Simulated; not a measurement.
One start relaxed at several levels (unnamed code in def2-TZVP with def2 ECPs; no orbitals frozen; r2SCANh unrestricted, CAM-B3LYP unrestricted, MP2 restricted, CCSD(T) restricted): OsH4, multiplicity 1.

```xyz
5

Os     0.0364     0.0429    -0.0160
H      1.7657    -0.0245     0.0544
H     -0.0131     1.7220    -0.0227
H     -1.7719     0.0014    -0.0350
H     -0.0171    -1.7418     0.0193
```
Charge 0, spin multiplicity 1.

MP2 started from a stationary point reached with r2SCANh/def2-TZVP with def2 ECPs; CCSD(T) started from a stationary point reached with r2SCANh/def2-TZVP with def2 ECPs. Bonds are judged by distance (1.2 times the sum of covalent radii, 1.32 for bridging hydrogen, 1.5 where pieces are held stiffly; atoms across a flat four-ring of two O, N, S or halogen bridges, and doubly bridged s-block atoms, are not joined).

| level | first stationary point | lowering from it (kcal/mol) | final structure | point group | Os–H bonds (Å) | lowest mode (cm⁻¹) | rough cost (core-s, shared machine) |
|---|---|---|---|---|---|---|---|
| r2SCANh | minimum | 0.0 | same bonds, four-coordinate with largest angles of 110° and 110° | C4v | 1.561 | 607 | 200 |
| CAM-B3LYP | minimum | 0.0 | same bonds, four-coordinate with largest angles of 111° and 111° | C4v | 1.569 | 599 | 100 |
| MP2 | minimum | 0.0 | same bonds, four-coordinate with largest angles of 106° and 106° | C4v | 1.552 | 657 | 40 (from a pre-relaxed start) |
| CCSD(T) | minimum | 0.0 | same bonds, four-coordinate with largest angles of 110° and 110° | C4v | 1.569 | 597 | 500 (from a pre-relaxed start) |

No other multiplicity that converged ends lower. Spin–orbit coupling is left out, which matters for heavy atoms.
r2SCANh, CAM-B3LYP: At the end point <S²> = 0.00.
CCSD(T): Frozen orbitals beyond the core potentials: 0.
